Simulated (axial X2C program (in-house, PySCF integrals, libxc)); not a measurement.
**RaGe at several levels of theory**

All values were computed with an in-house all-electron X2C program for linear molecules (integrals from PySCF). Spin-free means the one-electron spin-free X2C Hamiltonian; two-component (2c) means X2C with spin–orbit coupling and atomic mean-field two-electron Coulomb and Gaunt terms, so the difference of the two also holds small scalar two-electron terms. Basis: Ra dyall-v2z [13s15p10d5f], Ge dyall-v2z [7s8p5d] (cores contracted in-house); Gaussian nuclei, density fitting, unrestricted open shells. Masses: Ra 226.025 u, Ge 73.921 u.

State, spin-free: M_S = 1, Λ = 0 (beyond evenly filled blocks: π+α, π-α); electrons by block: σα: 23, σβ: 23, π+α: 13, π+β: 12, π-α: 13, π-β: 12, δ+α: 5, δ+β: 5, δ-α: 5, δ-β: 5, φ+α: 1, φ+β: 1, φ-α: 1, φ-β: 1. Fragments: Ra + Ge.

State, 2c: Ω = 1 (⟨Sz⟩ = 1.00, ⟨Lz⟩ = 0.00 at PBE0); electrons by block: 1/2: 35, -1/2: 36, 3/2: 18, -3/2: 17, 5/2: 6, -5/2: 6, 7/2: 1, -7/2: 1. Fragments: Ra + Ge.

| Hamiltonian | level | Re (Å) | ωe (cm⁻¹) | ωexe (cm⁻¹) | De (eV) | k (mdyn/Å) | μ (D) |
| --- | --- | --- | --- | --- | --- | --- | --- |
| spin-free | PBE0 | 3.229 | 126.6 | 0.306 | 1.42 | 0.526 | -5.42 |
| spin-free | HF | 3.374 | 117.2 | 0.229 | 1.13 | 0.451 | -6.33 |
| spin-free | PW91 | 3.216 | 127.6 | 0.334 | 1.55 | 0.534 | -5.06 |
| spin-free | PBE50 | 3.232 | 128.2 | 0.279 | 1.40 | 0.539 | -5.76 |
| 2c | PBE0 | 3.225 | 126.9 | 0.307 | n/a | 0.529 | -5.38 |
| 2c | HF | 3.371 | 117.2 | 0.231 | n/a | 0.451 | -6.26 |
| 2c | PW91 | 3.212 | 128.0 | 0.334 | n/a | 0.538 | -5.03 |
| 2c | PBE50 | 3.229 | 128.4 | 0.28 | n/a | 0.541 | -5.70 |

Dipoles are positive if Ge is the positive end.

The state is one determinant whose occupation by symmetry is held fixed; it was picked as the lowest of a PBE0 search that is not exhaustive. De is counted from the lowest determinant-based energies of the atoms at the same level, without counterpoise correction. De is not given where an atomic determinant may have missed its ground term or J level, or where the truncated virtual space spoils (T). Density functionals use the spin component along the axis (collinear). Other states lie close and PBE0, whose exact exchange favours high spin, may order them wrongly; the determinant shown need not be the ground state. The nearest other spin-free determinant of the search, M_S = 2, Λ = 0, lies 0.32 eV up at the distance of the search. Without a current term, density functionals place determinants with orbital angular momentum somewhat too high. With several unpaired electrons one determinant need not be a pure state. Open-shell Ω = 0 determinants with evenly filled partner blocks cannot be reached by this program, so the Ω shown need not be the lowest component. This is the Ω = 1 component of a π² triplet; the 0⁺ component is not one determinant and can lie lowest. The determinant is spin-polarised beyond a pure state at some levels (its spin-free form has ⟨S²⟩ too high), which makes Re and μ there less reliable.

No reliable constants came from MP2 (2c), MP2 (spin-free): no minimum in range, unconverged points, a curve that is not smooth, a change of character along it, or the two Hamiltonians disagreeing along it.

Rough cost a point (2c) on 1 thread(s) of a shared host, integrals apart: PBE0 1.9 s, HF 2 s, PW91 0.6 s, PBE50 2.2 s.

Run times: 9 timed runs behind this (inputs of 2 atoms) took 5.7 to 49 s of wall time each (median 12 s), on one thread (processor not recorded).
